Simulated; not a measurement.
Results of a calculation; reference values are marked as such.
All-electron atom: Np12+ in [Hg] 6p1.

Level of theory: scalar-relativistic Kohn-Sham, r2SCAN, spin-polarised, spherical densities, finite nucleus; open shells are filled with parallel spins first (spin-orbit coupling, left out, can overturn this in heavy ions); meta-GGA in the generalised Kohn-Sham scheme; Fermi nuclear charge, rms radius 5.7436 fm (a radial shooting solver on a logarithmic mesh with Libxc functionals).

Energy parts (hartree):
total: -28716.2501
kinetic: 33888.3181
electron-nucleus: -72217.0748
Hartree: 10086.8726
exchange-correlation: -474.3660

Orbitals (lengths in bohr, moments of r in powers of bohr; r(90%) holds 90 % of the orbital's charge):
orbital  occ.  eigenvalue (hartree)  r(90%)
1s up       1             -4386.071  0.0249
1s down     1             -4386.067  0.0249
2s up       1             -830.6771  0.0882
2s down     1             -830.6763  0.0882
2p up       3             -689.0729  0.0862
2p down     3             -689.0705  0.0862
3s up       1             -216.3819   0.214
3s down     1             -216.3805   0.214
3p up       3             -177.0330   0.224
3p down     3             -177.0312   0.224
3d up       5             -143.2857   0.211
3d down     5             -143.2836   0.211
4s up       1             -61.06696   0.449
4s down     1             -61.06330   0.449
4p up       3             -48.16214   0.489
4p down     3             -48.15851   0.489
4d up       5             -35.27700   0.519
4d down     5             -35.27287   0.519
4f up       7             -21.72514   0.536
4f down     7             -21.72078   0.535
5s up       1             -18.99844   0.915
5s down     1             -18.98863   0.915
5p up       3             -14.93540    1.03
5p down     3             -14.92809    1.03
5d up       5             -10.59792    1.20
5d down     5             -10.58670    1.19
6s up       1              -7.86172    1.77
6s down     1              -7.78200    1.76
6p up       1              -6.52861    1.99
6p down     0              -6.42850    1.99

The highest occupied level is 6p up at -177.65 eV. Spin moment in Bohr magnetons: 1. The electron density at the nucleus is 7.465e+06 e/bohr^3 (large components only).

Time and hardware: the calculation behind this took 0.36 s (wall time) on one thread (processor not recorded).
